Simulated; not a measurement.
Task: Coherent X-ray form factor from a spherical all-electron density. All-electron calculation, non-relativistic Kohn-Sham, LDA (Slater exchange, Perdew-Wang correlation), spin-unpolarised, spherical densities, point nucleus. Program: a radial shooting solver on a logarithmic mesh with Libxc functionals.

sin(theta)/lambda (1/angstrom),f0 (electrons)
0.05,65.852
0.1,65.412
0.15,64.692
0.2,63.711
0.25,62.491
0.3,61.064
0.4,57.716
0.5,53.936
0.6,49.978
0.8,42.285
1,35.550
1.25,28.732
1.5,23.494
2,16.849

The species is in the configuration that NIST lists as its ground one. Which atom or ion scatters so?

Result: The neptunium ion Np27+, [Kr] 4d10 4f14 5s2 5p4. Extrapolating in s^2 from the first two rows gives f0(0) = 66.0, near the electron count 66; among species with that count, the fall with angle is slower the higher Z, and the table is that of Z = 93.

Cost: the calculation behind this took 0.08 s of wall time on one thread (processor not recorded).
